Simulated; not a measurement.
Basis sets compared for ZrCp*H3 (C10H18Zr). Total charge 0; singlet. Geometry r2SCAN-D4/def2-SVP. The program on 2 threads of AMD EPYC 7R13 on a shared host and a share (18 GiB) of an NVIDIA H100 80GB HBM3; times are rough, and most runs start from earlier orbitals.

```xyz
29

Zr    1.781    0.015    0.508
C     0.257   -0.948   -2.561
C     0.022   -0.426   -1.177
C    -0.295   -1.214   -0.024
C    -0.266   -2.710    0.020
C    -0.607   -0.330    1.053
C    -1.083   -0.706    2.422
C    -0.480    1.016    0.568
C    -0.797    2.247    1.360
C    -0.091    0.952   -0.805
C     0.183    2.106   -1.717
H    -0.702   -1.051   -3.100
H     0.741   -1.935   -2.549
H     0.898   -0.274   -3.147
H    -0.351   -3.088    1.048
H     0.668   -3.111   -0.409
H    -1.096   -3.138   -0.569
H    -0.671   -0.042    3.197
H    -2.184   -0.634    2.482
H    -0.796   -1.733    2.686
H    -0.443    2.169    2.399
H    -1.889    2.410    1.400
H    -0.336    3.143    0.924
H     0.233    3.056   -1.168
H    -0.606    2.198   -2.484
H     1.138    1.981   -2.257
H     1.893   -1.126    1.995
H     2.182    1.809    0.895
H     2.697   -0.637   -0.990
```

In the def2 sets Zr takes a core potential; there is no spin–orbit coupling. Single mean-field runs in def2-TZVP are fitted with def2-universal-jkfit.

Binding counts from free atoms (Zr triplet, C triplet, H doublet) in the same basis, without a counterpoise term.

```tsv
level	functions	energy (Eh)	HOMO (eV)	LUMO (eV)	binding per atom (eV)	wall time
PBE-D4/def2-SVP	261	-438.1593	-5.69	-2.09	–	4.8 s
PBE0-D4/def2-SVP	261	-438.2061	-6.74	-1.25	4.43	7 s
```

(1) Estimate the rows for PBE-D4/def2-TZVP, PBE0-D4/def2-TZVP.

Answers

(1) 
```json
{"level": "PBE-D4/def2-TZVP", "functions": "458", "energy (Eh)": "-438.5855", "HOMO (eV)": "-5.72", "LUMO (eV)": "-2.14", "binding per atom (eV)": "–", "wall time": "6 s"}
{"level": "PBE0-D4/def2-TZVP", "functions": "458", "energy (Eh)": "-438.6235", "HOMO (eV)": "-6.72", "LUMO (eV)": "-1.28", "binding per atom (eV)": "4.38", "wall time": "4 s"}
```
